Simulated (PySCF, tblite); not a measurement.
Isomers of C8H11BO. Calculated harmonic vibrations of the isolated species, GFN2-xTB (tblite), most abundant isotopes, no scaling. Errors from tens to a few hundred cm⁻¹ against measured bands are possible. Modes of hydrogen on boron can be 10 to 20 % off. One conformer each.

Electronic energies: PBE0-D3(BJ)/def2-SVP at its own geometries (PySCF, gas phase).

```json
{"SMILES": "CCOBc1ccccc1", "electronic energy, lowest = 0 (kcal/mol)": "0.0"}
{"SMILES": "C=CCB(C)c1ccco1", "electronic energy, lowest = 0 (kcal/mol)": "47.2"}
{"SMILES": "COC1=CC=CC=CB1C", "electronic energy, lowest = 0 (kcal/mol)": "46.6"}
{"SMILES": "CCCC#CC#CBOC", "electronic energy, lowest = 0 (kcal/mol)": "82.4"}
{"SMILES": "c1coc(B2CCCC2)c1", "electronic energy, lowest = 0 (kcal/mol)": "27.8"}
{"SMILES": "CCOC1=CBC=CC=C1", "electronic energy, lowest = 0 (kcal/mol)": "55.0"}
```

Problem. How do GFN2-xTB zero-point energies change the relative energies?

Solution. 
```json
{"SMILES": "CCOBc1ccccc1", "ZPE (kcal/mol)": "106.5", "of it from modes above 1550 cm⁻¹": "51.4", "electronic (kcal/mol)": "0.0", "with ZPE, lowest = 0 (kcal/mol)": "0.0", "lowest mode (cm⁻¹)": "30", "rings": "1"}
{"SMILES": "c1coc(B2CCCC2)c1", "ZPE (kcal/mol)": "108.4", "of it from modes above 1550 cm⁻¹": "47.6", "electronic (kcal/mol)": "27.8", "with ZPE, lowest = 0 (kcal/mol)": "29.7", "lowest mode (cm⁻¹)": "60", "rings": "2"}
{"SMILES": "COC1=CC=CC=CB1C", "ZPE (kcal/mol)": "106.3", "of it from modes above 1550 cm⁻¹": "51.8", "electronic (kcal/mol)": "46.6", "with ZPE, lowest = 0 (kcal/mol)": "46.3", "lowest mode (cm⁻¹)": "43", "rings": "1"}
{"SMILES": "C=CCB(C)c1ccco1", "ZPE (kcal/mol)": "105.6", "of it from modes above 1550 cm⁻¹": "50.8", "electronic (kcal/mol)": "47.2", "with ZPE, lowest = 0 (kcal/mol)": "46.3", "lowest mode (cm⁻¹)": "8", "rings": "1"}
{"SMILES": "CCOC1=CBC=CC=C1", "ZPE (kcal/mol)": "106.0", "of it from modes above 1550 cm⁻¹": "51.2", "electronic (kcal/mol)": "55.0", "with ZPE, lowest = 0 (kcal/mol)": "54.5", "lowest mode (cm⁻¹)": "36", "rings": "1"}
{"SMILES": "CCCC#CC#CBOC", "ZPE (kcal/mol)": "104.0", "of it from modes above 1550 cm⁻¹": "52.7", "electronic (kcal/mol)": "82.4", "with ZPE, lowest = 0 (kcal/mol)": "79.9", "lowest mode (cm⁻¹)": "1", "rings": "0"}
```

The zero-point energies span 4.4 kcal/mol, from `CCCC#CC#CBOC` to `c1coc(B2CCCC2)c1`. The order is unchanged, ties at the printed digit aside.

Problem. And how do the electronic energies of GFN2-xTB itself compare?

Solution. `CCOBc1ccccc1` 0.0; `c1coc(B2CCCC2)c1` 23.1; `COC1=CC=CC=CB1C` 55.0; `C=CCB(C)c1ccco1` 48.6; `CCOC1=CBC=CC=C1` 52.4; `CCCC#CC#CBOC` 62.6 kcal/mol, lowest = 0. Against the energies above, taken from the same isomer `CCOBc1ccccc1`, the largest difference is 19.8 kcal/mol. The two levels were optimised apart and needn't hold the same conformer.

Problem. What do entropy and thermal enthalpy add at 298.15 K and 1 bar (rigid rotor, harmonic oscillator, one conformer each)?

Solution. 
| SMILES | point group | symmetry number | S (cal/(mol K)) | H − H(0) (kcal/mol) | ZPE + H − H(0) − TS (kcal/mol) |
| --- | --- | --- | --- | --- | --- |
| CCOBc1ccccc1 | C1 | 1 | 101.2 | 7.00 | 83.4 |
| c1coc(B2CCCC2)c1 | C1 | 1 | 95.0 | 6.35 | 86.4 |
| CCOC1=CBC=CC=C1 | Cs | 1 | 99.2 | 6.99 | 83.5 |

Not tabulated: `COC1=CC=CC=CB1C` (point group not settled); `C=CCB(C)c1ccco1` (lowest mode only 8 cm⁻¹); `CCCC#CC#CBOC` (lowest mode only 1 cm⁻¹).

Wall times with 21 atoms in the input: PBE0-D3(BJ)/def2-SVP geometry optimisation in PySCF (6 runs), 1.9 to 8.1 min each. They ran on one thread of Arm Neoverse V1 or Arm Neoverse V2. The hosts were shared with other jobs, which can slow a run.
